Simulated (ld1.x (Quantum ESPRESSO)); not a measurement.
## Configuration tests for Ac (Z = 89) (PAW)

- Element: Ac (Z = 89)
- Generator: ld1.x (Quantum ESPRESSO) 7.5
- Type: PAW
- Functional: BLYP
- Relativity: scalar-relativistic
- Frozen core: [Xe] 4f14 5d10
- Valence charge: 11
- Reference configuration: 6s2 6p6 6d2 7s1 7p0
- Partial waves: 6s (bound): rcut 2.50, rcutus 2.95 bohr; 7s (bound): rcut 2.50, rcutus 2.95 bohr; 6p (bound): rcut 2.55, rcutus 3.25 bohr; 7p (bound, empty): rcut 2.55, rcutus 3.25 bohr; 6d (bound): rcut 3.85, rcutus 4.25 bohr; 6d channel at 2.05 Ry: rcut 3.85, rcutus 4.25 bohr; 5f channel at 0.1 Ry: rcut 3.75, rcutus 4.55 bohr
- Local potential: all-electron potential smoothed inside 2.45 bohr (lloc = -1)
- Core correction: Bessel-smoothed model core inside 1.85 bohr
- Augmentation charge: BESSEL, radius 2.35 bohr

Energies are relative to the spin-unpolarised reference configuration 6s2 6p6 6d2 7s1 7p0; without spin polarisation the order of configurations can differ from experiment. Not all tests gave a result: test run stopped at test 5 of 7 (negative rho). The frozen-core shift is the all-electron ΔE with the core orbitals held at their reference shape minus the fully relaxed ΔE.

Its overlap operator is not positive definite in a basis up to 400 Ry (lowest eigenvalue p -0.12), so the file is unfit for use: the generalised eigenproblem breaks down once the basis is large enough, and its test numbers describe a broken file.

| valence configuration | charge | ΔE all-electron (eV) | error AE − PS (meV) | frozen-core shift (meV) |
| --- | --- | --- | --- | --- |
| 6s2 6p6 6d1 7s2 7p0 | 0 | -1.776 | +15 | -3.3 |
| 6s2 6p6 6d1 7s1 7p0 | +1 | 4.375 | +3.6 | -1.7 |
| 6s2 6p6 6d1 7s0 7p0 | +2 | 15.663 | +7.3 | +1.2 |
| 6s2 6p6 6d1 7s0 7p2 | 0 | 4.154 | +8.8 | -3.0 |

Levels in the configuration 6s2 6p6 6d1 7s1 7p0:

```csv
level,all-electron (eV),pseudo (eV)
6s,-46.199,-46.199
6p,-25.651,-25.646
6d,-7.317,-7.314
7s,-8.632,-8.634
```

ld1.x printed “convergence not achieved” for 3 of the counted tests; their residual had stalled under 1e-8, short of the target of 1e-14. A variational frozen-core shift is positive and of second order in the change. This column holds negative values, so the frozen-core run of ld1.x carries numerical noise or an error of first order here, and the column gives no more than the rough size of the effect.

The ghost test of this file was not conclusive.

The run behind this took 10 s (wall time) on one thread (processor not recorded).
